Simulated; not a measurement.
Question: Fm20+, 80 electrons, occupied as [Xe] 4f14 5d10 6s1 7p1 (not the ground configuration). All-electron calculation, Dirac Kohn-Sham, PBE, spin-unpolarised, spherical densities, finite nucleus; open shells are shared between the two j in proportion to 2j + 1; Fermi nuclear charge, rms radius 5.89 fm (estimated from 0.836 A^(1/3) + 0.57 fm). Program: a radial shooting solver on a logarithmic mesh with Libxc functionals. Some entries of the table are withheld. Estimate them.

| orbital | occ. | eigenvalue (eV) | r(max) (bohr) | <r> (bohr) |
|---|---|---|---|---|
| 1s1/2 | 2 | -142604.6 | 0.006922 | 0.01201 |
| 2s1/2 | 2 | -27894.77 | 0.04254 | 0.04948 |
| 2p1/2 | 2 | -27034.26 | 0.02952 | 0.03950 |
| 2p3/2 | 4 | -21188.72 | 0.03955 | 0.05089 |
| 3s1/2 | 2 | -7572.402 | (1) | 0.1294 |
| 3p1/2 | 2 | -7169.411 | 0.1110 | (2) |
| 3p3/2 | 4 | -5792.778 | 0.1307 | (3) |
| 3d3/2 | 4 | -5157.643 | (4) | 0.1211 |
| 3d5/2 | 6 | -4893.188 | (5) | 0.1269 |
| 4s1/2 | 2 | -2355.512 | 0.2673 | 0.2787 |
| 4p1/2 | 2 | -2167.304 | 0.2623 | 0.2754 |
| 4p3/2 | 4 | -1791.578 | 0.2994 | 0.3138 |
| 4d3/2 | 4 | -1494.190 | 0.2858 | 0.3072 |
| 4d5/2 | 6 | -1427.263 | 0.2960 | 0.3181 |
| 4f5/2 | 6 | (6) | 0.2464 | 0.2999 |
| 4f7/2 | 8 | (7) | 0.2508 | 0.3050 |
| 5s1/2 | 2 | -879.0113 | 0.5398 | 0.5567 |
| 5p1/2 | 2 | (8) | (9) | 0.5699 |
| 5p3/2 | 4 | (10) | (11) | 0.6391 |
| 5d3/2 | 4 | -575.1204 | 0.6452 | 0.6766 |
| 5d5/2 | 6 | -558.0365 | 0.6647 | 0.6960 |
| 6s1/2 | 1 | -431.4254 | 1.011 | 1.015 |
| 7p1/2 | 0.333333 | -244.2989 | 1.782 | 1.706 |
| 7p3/2 | 0.666667 | -227.5042 | 1.917 | 1.827 |

Answer: 
(1) 3s1/2 r(max) (bohr): 0.1207
(2) 3p1/2 <r> (bohr): 0.1208
(3) 3p3/2 <r> (bohr): 0.1411
(4) 3d3/2 r(max) (bohr): 0.09984
(5) 3d5/2 r(max) (bohr): 0.1049
(6) 4f5/2 eigenvalue (eV): -1036.534
(7) 4f7/2 eigenvalue (eV): -1017.800
(8) 5p1/2 eigenvalue (eV): -799.5299
(9) 5p1/2 r(max) (bohr): 0.5492
(10) 5p3/2 eigenvalue (eV): -695.3161
(11) 5p3/2 r(max) (bohr): 0.6180

The calculation behind this took 0.24 s on one thread (processor not recorded).
